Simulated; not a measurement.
Zr (SMILES [Zr]), triplet (typed; the unrestricted solution is spin-contaminated) (core potentials on Zr).

Input for the program:
Input:
```yaml
crystal:
  periodic: [false, false, false]
  atoms:
    - {symbol: Zr, position_ang: [0.00000000, 0.00000000, 0.00000000]}
basis:
  gaussian:
    orbitals: def2-TZVP
hamiltonian:
  xc: pbe0
magnetization: {spin_polarized: true, initial_magnetization: 2}
```

Question: Give the <S^2> at the level PBE0/def2-TZVP run with an electronic-structure code.

Answer: 2.240

Question: Estimate the total energy that PBE0/def2-TZVP returns for this input.

Answer: -46.8823 Eh

Question: What number of basis functions does PBE0/def2-TZVP give?

Answer: 40
